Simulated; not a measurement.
Consider the substitution at a C–Si bond: `N#C[SiH2][SiH2]Cl` + `C=N` → `C=NC#N` + `[SiH3][SiH2]Cl`.

Program: an electronic-structure code. Geometries: PBE0-D4/def2-TZVP. ΔE: electronic, gas phase. CCSD(T)/CBS adds triple-zeta CCSD(T) − MP2 to the extrapolated MP2 energy (def2 sets, frozen cores). This one scheme is used for every species. Functionals use def2-TZVPP. B3LYP here is the variant with VWN-RPA as its local correlation; programs differ in this. HSE06 is defined as in plane-wave codes. Each species was taken in one conformer, which may not be the lowest.

```
             level  ΔE (kJ/mol)  difference from CCSD(T)/CBS
           BLYP-D4         61.9                        -20.8
          B3LYP-D4         66.4                        -16.3
        r2SCANh-D4         63.5                        -19.2
        r2SCAN0-D4         65.9                        -16.8
      CAM-B3LYP-D4         69.8                        -12.9
           ωB97X-V         72.7                        -10.0
            revPBE         57.7                        -25.0
              PBE0         61.2                        -21.5
             HSE06         60.9                        -21.8
           LC-ωPBE         69.9                        -12.8
RPA@PBE/def2-TZVPP         80.7                         -2.0
      MP2/def2-SVP         67.5                        -15.2
     CCSD/def2-SVP         68.5                        -14.2
  CCSD(T)/def2-SVP         65.7                        -17.0
SCS-MP2/def2-QZVPP         85.0                          2.3
      HF/CBS(def2)         78.1                         -4.6
       CCSD(T)/CBS         82.7                            0
```

Largest T1 diagnostic among the species: 0.016.

From r2SCAN to r2SCAN0 (25 % exact exchange), in def2-TZVPP and without D4, ΔE moves by +4.1 kJ/mol. At CCSD(T), def2-SVP lies −17.0 kJ/mol from the extrapolated value and def2-TZVPP −3.0 kJ/mol. Leaving LDA and LC-ωPBE aside and taking each functional with its dispersion term where it has one, the values, not all of them listed here, spread over 21.7 kJ/mol, from PBE-D4 to ωB97M-V. LDA lies −11.8 kJ/mol from PBE without D4.

CCSD(T)/CBS has its own doubt, a few kJ/mol and more with outer-core shells, so smaller differences from it don't rank the levels.

Wall-clock times of runs on species here (5 to 9 atoms): CCSD(T)/def2-SVP single point (4 runs), 0.6 to 3 s each; LC-wPBE/def2-TZVPP single point (2 runs), 1.4 to 2.5 s each; B3LYP-D4/def2-TZVPP single point (4 runs), 0.95 to 4.6 s each; B97M-V/def2-TZVPP single point (4 runs), 3.2 to 8 s each; PBE0-D4/def2-TZVP relaxation (4 runs), 8.5 to 29 s each; PBE0-D4/def2-TZVP vibrational analysis (4 runs), 11 s to 1.8 min each. They ran on 2 to 4 threads of Arm Neoverse V2 (where recorded). Some hosts were shared with other jobs. The program was a development build.
